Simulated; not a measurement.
Consider the formal exchange of groups at the Al–Cl bond: `[SiH3][O][Al]([SH])[Cl]` + `C=CCC(F)S` → `[SiH3][O][Al]([SH])[SH]` + `C=CCC(F)Cl`.

Calculated with an electronic-structure code (gas phase, PBE0-D4/def2-TZVP geometries, no zero-point term in ΔE). CCSD(T)/CBS is the MP2 limit (def2-TZVPP, def2-QZVPP) plus CCSD(T) − MP2 in def2-TZVPP, frozen cores. DFT in def2-TZVPP. One conformer a species, not always the lowest.

```csv
level,ΔE (kJ/mol)
B2PLYP,55.1
SCS-MP2/def2-TZVPP,56.2
```

What does CCSD(T)/CBS give? (An estimate is asked.)

Computed: +56.0 kJ/mol. The listed levels differ from it by -0.9, 0.2 kJ/mol.

Largest T1 diagnostic among the species: 0.012.

CCSD(T)/CBS has its own doubt, a few kJ/mol and more with outer-core shells, so smaller differences from it don't rank the levels.

Wall times of runs on species here: PBE0-D4/def2-TZVP vibrational analysis (3 runs), 50 s to 4 min each. They ran on 4 threads of AMD EPYC 9R45 or Arm Neoverse V2 (where recorded). Some shared hosts; development build.
